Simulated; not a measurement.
Fr2+, configuration [Hg] 6p5 (the NIST ground configuration).

All-electron calculation, Dirac Kohn-Sham, revPBE, spin-unpolarised, spherical densities, finite nucleus; open shells fill j = l - 1/2 first; Fermi nuclear charge, rms radius 5.6951 fm. Program: a radial shooting solver on a logarithmic mesh with Libxc functionals.

Energy parts (eV):
| part | energy |
|---|---|
| total | -661724.89 |
| kinetic | 787780.08 |
| electron-nucleus | -1687277.84 |
| Hartree | 249551.30 |
| exchange-correlation | -11778.43 |

Orbitals (lengths in bohr, moments of r in powers of bohr; r(max) is where P^2 peaks):
orbital,occ.,eigenvalue (eV),<r>,r(max),<r^4>
1s1/2,2,-101118.8,0.01480,0.008953,2.627e-07
2s1/2,2,-18494.56,0.06149,0.05277,0.00003664
2p1/2,2,-17812.24,0.05011,0.03816,0.00002126
2p3/2,4,-14903.62,0.05967,0.04646,0.00003694
3s1/2,2,-4573.235,0.1599,0.1486,0.001310
3p1/2,2,-4261.100,0.1506,0.1380,0.001122
3p3/2,4,-3601.119,0.1679,0.1546,0.001681
3d3/2,4,-3092.647,0.1453,0.1195,0.001082
3d5/2,6,-2955.095,0.1505,0.1239,0.001217
4s1/2,2,-1118.193,0.3501,0.3322,0.02756
4p1/2,2,-979.5913,0.3495,0.3288,0.02851
4p3/2,4,-812.6540,0.3849,0.3617,0.04154
4d3/2,4,-587.9584,0.3850,0.3509,0.04554
4d5/2,6,-556.8902,0.3959,0.3606,0.05072
4f5/2,6,-263.1901,0.3944,0.3122,0.06262
4f7/2,8,-255.5705,0.4001,0.3165,0.06615
5s1/2,2,-236.3508,0.7509,0.7053,0.5630
5p1/2,2,-185.4171,0.7893,0.7315,0.7090
5p3/2,4,-149.6782,0.8716,0.8045,1.057
5d3/2,4,-76.0058,1.015,0.8931,2.160
5d5/2,6,-71.0317,1.047,0.9189,2.458
5f5/2,0,-6.8772,2.926,1.760,283.3
5f7/2,0,-6.7215,3.030,1.845,318.4
6s1/2,2,-43.3652,1.741,1.576,16.61
6p1/2,2,-30.2760,1.984,1.759,29.22
6p3/2,3,-25.2529,2.222,1.966,45.95
7s1/2,0,-12.0715,4.111,3.812,493.7

The highest occupied level is 6p3/2 at -25.253 eV. The electron density at the nucleus is 4.09e+06 e/bohr^3. The density falls to 0.001 e/bohr^3 at r = 3.96 bohr. Summed over all electrons, <r^2> = 56.71 bohr^2, which gives a Langevin (diamagnetic) susceptibility term of -44.9 x 10^-6 cm^3/mol.

The calculation behind this needed 0.21 s of wall time on one thread (processor not recorded).
